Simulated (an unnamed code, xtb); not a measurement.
One start relaxed at several levels (xtb for GFN2-xTB, else the unnamed code in def2-TZVP; the unnamed code runs unrestricted): C3H9Ge (intended: SMILES C[CH][CH2][GeH3]), every atom displaced at random, sigma 0.30 A.

```xyz
13

C     -1.7272     0.8351    -1.3790
C      0.6017     0.5765    -0.6886
C      0.7905    -0.0170     0.4870
Ge     0.5115    -1.3234     1.4321
H     -1.0548     1.5836    -1.9637
H     -0.9644     2.4106    -0.2781
H     -1.8255     0.1450    -0.4526
H      0.9001     0.5171    -1.4548
H      2.0718     0.3472     0.6327
H     -0.0005     1.4067     0.8954
H      1.3722    -2.2595    -0.1209
H     -1.2488    -1.7779     0.4373
H      0.5736    -2.4440     2.4533
```
Charge 0, spin multiplicity 2.

Bonds are judged by distance (1.2 times the sum of covalent radii, 1.32 for bridging hydrogen, 1.5 where pieces are held stiffly; atoms across a flat four-ring of two O, N, S or halogen bridges, and doubly bridged s-block atoms, are not joined).

The multiplicity alone is fixed; the levels may sit in different spatial states.

```
level     first stationary point  lowering from it (kcal/mol)  final structure  point group   C–C bonds (Å)  C–Ge bonds (Å)   C–H bonds (Å)  lowest mode (cm⁻¹)  rough cost (core-s, shared machine)
--------  ----------------------  ---------------------------  ---------------  -----------  --------------  --------------  --------------  ------------------  -----------------------------------
GFN2-xTB                 minimum                          0.0       same bonds           C1  1.455 to 1.480           2.032  1.077 to 1.100                  43                                    -
PBE                      minimum                          0.0       same bonds           C1  1.471 to 1.488           2.016  1.092 to 1.110                  64                                  700
PBE0                     minimum                          0.0       same bonds           C1             ___             ___             ___                  68                                 1000
```

**Question.** Estimate the withheld PBE0 entries.

**Answer.** 
- PBE0, C–C bonds (Å): 1.471 to 1.483
- PBE0, C–Ge bonds (Å): 1.989
- PBE0, C–H bonds (Å): 1.085 to 1.102

GFN2-xTB: Another start of this set ends 19.4 kcal/mol lower at this level (C[CH2][GeH][CH3]; C1).
GFN2-xTB: This xTB method has no spin polarisation; the multiplicity only sets the occupations.
PBE: Another start of this set ends 18.7 kcal/mol lower at this level (C[CH2][GeH][CH3]; C1).
PBE: At the end point <S²> = 0.75.
PBE0: Another start of this set ends 18.4 kcal/mol lower at this level (C[CH2][GeH][CH3]; C1).
PBE0: At the end point <S²> = 0.76.
